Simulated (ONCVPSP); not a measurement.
# PBEsol ONCV dataset for Al (Z = 13), scalar-relativistic all-electron reference.

- Element: aluminium (Al)
- Generator: ONCVPSP 4.0.1
- Type: optimised norm-conserving Vanderbilt (ONCV)
- Functional: PBEsol
- Relativity: scalar-relativistic
- Frozen core: [He]
- Valence charge: 11
- Reference configuration: 2s2 2p6 3s2 3p1
- Partial waves: 2s+3s: rc 1.30 bohr, ncon 3, nbas 7, qcut 10.3 1/bohr, 2 projectors; 2p+3p: rc 1.15 bohr, ncon 4, nbas 8, qcut 9.7 1/bohr, 3 projectors, debl 3.5 Ha; d scattering state at 0.18 Ha: rc 1.40 bohr, ncon 5, nbas 9, qcut 7.2 1/bohr, 2 projectors, debl 1.8 Ha
- Local potential: polynomial inside 0.70 bohr (lpopt 5, dvloc0 0 Ha)
- Core correction: polynomial model core, fcfact 0.2

(1) Estimate the cutoffs (Ha) at which the residual kinetic energy of the hardest occupied pseudo-wave falls to 1 and 0.1 mHa per electron.

(2) Does the potential have ghost states?

(3) Which valence shell sets the plane-wave cutoff?

Results:

(1) 50 Ha and 149 Ha.

(2) No bound ghost flagged; no localised positive-energy state flagged.

(3) 2p: 50 Ha for 1 mHa per electron, against 42 Ha for 3p.

Its largest configuration-test error is -3.0 meV (2s2 2p6 3s0 3p3). 1 of 4 tests not solved or not reliable.

Cost: the ONCVPSP run behind this took 3.8 s of wall time on one thread (processor not recorded).
